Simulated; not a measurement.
Q: Calculated with a radial shooting solver on a logarithmic mesh with Libxc functionals: scalar-relativistic Kohn-Sham, LB94 model potential, spin-polarised, spherical densities, finite nucleus; open shells are filled with parallel spins first (spin-orbit coupling, left out, can overturn this in heavy ions); Fermi nuclear charge, rms radius of each element as measured or else 0.836 A^(1/3) + 0.57 fm. Response by self-consistent Sternheimer equations with the Hartree and adiabatic LDA kernel, the relativistic mass of each level held fixed and spin-orbit coupling left out. For heavy and open-shell atoms this level of theory can miss by tens of per cent. Rank N+, Ru3+, As2+, Rh2+, O3+, Te+, Hs, In, No, Co (NIST ground configurations) by static dipole polarisability, largest first.

A: No 72.83, In 50.82, Co 39.65, Hs 38.68, Te+ 21.80, As2+ 9.112, Rh2+ 7.210, Ru3+ 5.172, N+ 3.827, O3+ 1.362 bohr^3.

Run times: 10 timed runs behind this needed 0.48 to 5.4 s of wall time each (median 2.1 s), on one thread (processor not recorded).
